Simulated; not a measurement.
Calculated with an electronic-structure code (gas phase, PBE0-D4/def2-TZVP geometries, no zero-point term in ΔE). CCSD(T)/CBS is the MP2 limit (def2-TZVPP, def2-QZVPP) plus CCSD(T) − MP2 in def2-TZVPP, frozen cores. This one scheme is used for every species. Each species was taken in one conformer, which may not be the lowest.

`C=CCOC=C` + `BN` → `BNCOC=C` + `C=C`  (substitution at a C–C bond)

`C=CCOC=C`:

Cartesian coordinates in Å:
```
C -0.388 -1.789 -2.019
C -0.910 -1.081 -1.030
C -0.190 0.010 -0.322
O -0.287 -0.216 1.072
C 0.283 0.705 1.869
C 0.942 1.804 1.514
H -0.960 -2.552 -2.534
H 0.632 -1.627 -2.354
H -1.930 -1.263 -0.700
H -0.642 0.985 -0.556
H 0.863 0.047 -0.626
H 0.141 0.436 2.910
H 1.106 2.100 0.487
H 1.341 2.441 2.290
```

`BN`:

```xyz
6

B     0.122   -0.058    0.669
N    -0.125    0.060   -0.688
H    -0.777   -0.366    1.398
H     1.227    0.150    1.079
H     0.582    0.315   -1.357
H    -1.029   -0.100   -1.100
```

`BNCOC=C`:

Cartesian coordinates in Å:
```
B -1.070 2.469 -0.347
N -0.722 1.454 0.535
C 0.128 0.352 0.243
O -0.657 -0.825 0.194
C 0.006 -1.975 -0.028
C 1.308 -2.144 -0.243
H -0.610 2.451 -1.451
H -1.806 3.331 0.030
H -1.106 1.437 1.467
H 0.898 0.224 1.014
H 0.611 0.522 -0.724
H -0.683 -2.812 -0.013
H 1.678 -3.147 -0.405
H 2.025 -1.336 -0.272
```

`C=C`:

Cartesian coordinates in Å:
```
C -0.651 0.058 0.105
C 0.651 -0.058 -0.105
H -1.119 -0.328 1.003
H -1.302 0.543 -0.614
H 1.119 0.328 -1.003
H 1.302 -0.543 0.614
```

```csv
species,CCSD(T)/CBS(def2) energy (Eh)
`C=CCOC=C`,-270.18883
`BN`,-81.93499
`BNCOC=C`,-273.63415
`C=C`,-78.48111
```

Q: Work out ΔE.

A: ΔE = (-273.63415) + (-78.48111) − (-270.18883) − (-81.93499) = 0.00856 Eh = +22.5 kJ/mol.

Largest T1 diagnostic among the species: 0.013.

Wall times of runs on species here (6 to 14 atoms): PBE0-D4/def2-TZVPP single point (4 runs), 0.5 to 2.5 s each; CCSD(T)/def2-TZVPP single point (4 runs), 2.1 s to 7.6 min each. They ran on 2 to 4 threads of various AMD EPYC and Intel Xeon processors (where recorded). Some hosts were shared, so the times are rough. The program was a development build.
